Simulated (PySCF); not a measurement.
CH$_{5}$N$_{2}$S (SMILES NC([NH3+])=S), charge +1, singlet, geometry from GFN2-xTB.

Here is a job for PySCF.
```python
from pyscf import gto, scf, dft, tdscf

mol = gto.M(
    atom='''
N     1.144349   -1.060362   -0.251063
C     0.119105   -0.235394   -0.050813
N    -1.237695   -0.947136   -0.141833
S     0.093242    1.340962    0.261319
H     1.064422   -2.047133   -0.442946
H     2.075682   -0.672325   -0.208428
H    -1.955910   -0.223575    0.027200
H    -1.338686   -1.685851    0.570243
H    -1.398583   -1.361652   -1.072018
''',
    basis='6-31g',
    charge=1,
    spin=0,
    verbose=4,
)

mf = dft.RKS(mol)
mf.xc = 'bhandhlyp'
mf.kernel()
td = mf.TDA()
td.nstates = 5
td.singlet = False
td.kernel()
td.analyze()
```

### Question
What does this run give for the number of basis functions, lowest excitation energy found, HOMO energy, total energy, excitation energies found, nuclear repulsion energy?

### Answer

```
Property                                                 Result
------------------------------  -------------------------------
number of basis functions                                    50
lowest excitation energy found                          3.09 eV
HOMO energy                                           -13.02 eV
total energy                                       -548.3483 Eh
excitation energies found       3.09, 3.48, 6.71, 6.87, 7.11 eV
nuclear repulsion energy                            165.9786 Eh
```
